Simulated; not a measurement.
Z-matrix (Å, degrees):
```
C
Mo 1 2.110
H 1 1.095 2 108.3
H 1 1.095 2 108.3 3 119.0
H 1 1.091 2 113.4 3 -120.5
C 2 2.110 1 115.0 3 -59.5
N 2 1.725 1 107.3 3 59.8
N 2 1.725 1 107.3 3 -178.9
H 6 1.091 2 113.4 1 -179.7
H 6 1.095 2 108.3 1 -59.3
H 6 1.095 2 108.4 1 59.8
H 7 1.011 2 152.1 1 117.9
H 8 1.011 2 152.0 1 -117.9
```

Total charge 0; spin multiplicity 1. Mo: def2 effective core potential.

(1) List the ωB97M-V/def2-TZVPP orbital energies in eV (the Gaussian-basis code of the program). (An estimate is asked.)

Results:

(1) The calculation gave: Occupied: -394.52, -394.52, -280.83, -280.83, -74.96, -47.98, -47.65, -47.26, -24.57, -24.31, -21.64, -21.50, -15.59, -15.08, -13.86, -13.80, -13.68, -13.55, -11.37, -11.24, -11.23, -10.93, -10.10, -9.56. Lowest empty: 0.21, 1.30, 1.40, 1.61, 1.76, 1.87, 2.27, 2.60.

Wall times of runs on this molecule (13 atoms): B97M-V/def2-TZVPP single point, 6 s; wB97M-V/def2-TZVPP single point, 8 s. They ran on 4 threads of Intel Xeon 6975P-C. The hosts were shared with other jobs. The program was a development build.
